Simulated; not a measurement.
Lr I, 103 electrons, occupied as [Rn] 5f14 7s2 7p1. Method: scalar-relativistic Kohn-Sham, LDA (Slater exchange, VWN5 correlation), spin-polarised, spherical densities, finite nucleus; open shells are filled with parallel spins first (spin-orbit coupling, left out, can overturn this in heavy ions); Fermi nuclear charge, rms radius 5.95 fm (estimated from 0.836 A^(1/3) + 0.57 fm); hard spherical wall at 15 bohr; computed with a radial shooting solver on a logarithmic mesh with Libxc functionals.

Radial electron density D(r) = 4 pi r^2 rho(r):

| r (bohr) | D(r) (e/bohr) | spin D(r) |
|---|---|---|
| 0.001302 | 54.65 | -0.0000471 |
| 0.00154 | 64.98 | -0.0000541 |
| 0.001807 | 75.93 | -0.0000605 |
| 0.002138 | 88.46 | -0.0000660 |
| 0.002509 | 101.1 | -0.0000688 |
| 0.002968 | 114.5 | -0.0000672 |
| 0.003483 | 126.9 | -0.0000587 |
| 0.00412 | 138.6 | -0.0000383 |
| 0.004835 | 147.5 | -0.00000308 |
| 0.005719 | 153.5 | 0.0000573 |
| 0.006711 | 155.3 | 0.000145 |
| 0.007939 | 153.1 | 0.000277 |
| 0.009317 | 147.6 | 0.000448 |
| 0.01102 | 140.3 | 0.000680 |
| 0.01293 | 134.8 | 0.000947 |
| 0.0153 | 134.2 | 0.00126 |
| 0.01795 | 141.5 | 0.00154 |
| 0.02124 | 157.9 | 0.00175 |
| 0.02492 | 179.0 | 0.00178 |
| 0.02948 | 199.6 | 0.00156 |
| 0.0346 | 209.5 | 0.00109 |
| 0.04093 | 204.3 | 0.000444 |
| 0.04803 | 187.6 | -0.0000102 |
| 0.05682 | 170.1 | 0.000101 |
| 0.06667 | 167.2 | 0.000971 |
| 0.07887 | 182.7 | 0.00230 |
| 0.09256 | 201.8 | 0.00294 |
| 0.1095 | 203.5 | 0.00198 |
| 0.1285 | 179.5 | -0.0000443 |
| 0.152 | 146.6 | -0.00101 |
| 0.1784 | 134.9 | 0.000985 |
| 0.211 | 147.2 | 0.00438 |
| 0.2476 | 155.8 | 0.00465 |
| 0.2929 | 135.9 | 0.00114 |
| 0.3437 | 97.46 | 0.00000153 |
| 0.4066 | 66.11 | 0.00569 |
| 0.4771 | 57.20 | 0.0113 |
| 0.5644 | 57.67 | 0.00683 |
| 0.6624 | 53.42 | -0.00319 |
| 0.7835 | 42.59 | -0.00237 |
| 0.9195 | 31.78 | 0.0155 |
| 1.088 | 22.98 | 0.0359 |
| 1.276 | 16.43 | 0.0368 |
| 1.51 | 10.66 | 0.0161 |
| 1.772 | 6.362 | -0.00366 |
| 2.096 | 3.440 | 0.00399 |
| 2.46 | 1.991 | 0.0508 |
| 2.91 | 1.308 | 0.130 |
| 3.415 | 0.9760 | 0.204 |
| 4.039 | 0.7066 | 0.246 |
| 4.74 | 0.4768 | 0.238 |
| 5.607 | 0.2821 | 0.186 |
| 6.58 | 0.1523 | 0.121 |
| 7.784 | 0.06873 | 0.0613 |
| 9.134 | 0.02672 | 0.0254 |
| 10.81 | 0.007492 | 0.00734 |
| 12.68 | 0.001358 | 0.00135 |

D(r) has 5 maxima, at r = 0.00666, 0.0357, 0.102, 0.244, 0.555 bohr, and minima at 0.0144, 0.0630, 0.176, 0.489 bohr, inside which lie 1.81, 10.65, 30.22, 63.32 electrons.

Cost: the calculation behind this took 0.4 s (wall time) on one thread (processor not recorded).
